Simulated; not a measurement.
`N[SiH](Br)CF` and `N[SiH]([SiH3])Br` differ in one atom or group.

PBE0-D4/def2-TZVP geometries, multiplicity 1. Each molecule was computed in one conformer, which needn't be the lowest.

Scalar relativity is left out up to krypton.

```
                                        property  `N[SiH](Br)CF`
size of the dipole moment (B3LYP/def2-TZVPP) / D            1.92
           LUMO energy (ωB97M-V/def2-TZVPP) / eV            1.76
           HOMO energy (ωB97M-V/def2-TZVPP) / eV          -10.21
             LUMO energy (B3LYP/def2-TZVPP) / eV           -0.17
             HOMO–LUMO gap (PBE/def2-TZVPP) / eV            5.72
         HOMO–LUMO gap (ωB97M-V/def2-TZVPP) / eV           11.97
```

Question: Give the same properties after the change, and the shifts. (Estimate.)

Answer: The calculation gave: 
```tsv
property	`N[SiH]([SiH3])Br`	shift
size of the dipole moment (B3LYP/def2-TZVPP) / D	2.07	0.15
LUMO energy (ωB97M-V/def2-TZVPP) / eV	1.38	-0.38
HOMO energy (ωB97M-V/def2-TZVPP) / eV	-9.83	0.38
LUMO energy (B3LYP/def2-TZVPP) / eV	-0.48	-0.31
HOMO–LUMO gap (PBE/def2-TZVPP) / eV	5.38	-0.34
HOMO–LUMO gap (ωB97M-V/def2-TZVPP) / eV	11.21	-0.76
```

With PBE0 the HOMO rises by 0.18 eV and the LUMO falls by 0.39 eV, so the gap narrows by about 0.57 eV. PBE moves the HOMO by 0.03 eV and ωB97M-V by 0.38 eV. Dipoles are sizes alone; their direction can turn.

B3LYP here is the variant with VWN-RPA as its local correlation; programs differ in this.

Spin–orbit coupling is left out; it splits and shifts lone-pair levels of the heavy atoms by tenths of an eV.

Positive LUMOs are unbound, so they and the gaps depend on the basis.

Wall times of runs on species here (10 atoms): PBE0-D4/def2-TZVPP single point (2 runs), 2.9 to 3.2 s each; B97M-V/def2-TZVPP single point, 6.5 s; wB97M-V/def2-TZVPP single point (2 runs), 8.5 to 12 s each; PBE0-D4/def2-TZVP relaxation (2 runs), 24 to 30 s each; PBE0-D4/def2-TZVP vibrational analysis, 2.1 min. They ran on 4 threads of Arm Neoverse V2 or Intel Xeon at 2.8 GHz. The hosts were shared, so the times are rough. The program was a development build.
